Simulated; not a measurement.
## Relaxing a trial structure of CBBrZn

The starting geometry of this gas-phase singlet was optimised with GFN2-xTB.

```csv
atom,x (Å),y (Å),z (Å)
C,-2.5821,-1.9152,-2.1370
B,-1.4591,-2.2100,-2.7605
Br,-3.8829,-1.3722,-0.9426
Zn,-0.4214,-2.8696,-4.2099
```

Q: Where would you expect an optimisation with B3LYP-D3(BJ)/def2-SVP to take it?

A: It rearranges to `Br[C]1=[B][Zn]1`. Contacts that close: C1–Zn4 (3.14 → 2.15 Å).

The energy falls by 0.34 eV over 13 steps:

```tsv
step	E − E(last) (eV)
1	0.344
2	0.310
4	0.295
5	0.287
6	0.275
8	0.165
9	0.071
10	0.005
12	0.000
13	0.000
```

Final geometry (Å):

```tsv
atom	x (Å)	y (Å)	z (Å)
C	-2.2654	-1.9765	-2.2590
B	-0.8593	-2.0040	-2.2835
Br	-3.8889	-1.6113	-1.4831
Zn	-1.3319	-2.7752	-4.0244
```

Frequencies at the end are all real (lowest 113 cm⁻¹). Run with an electronic-structure code, 25 s on 2 threads of Arm Neoverse V1 (shared host).
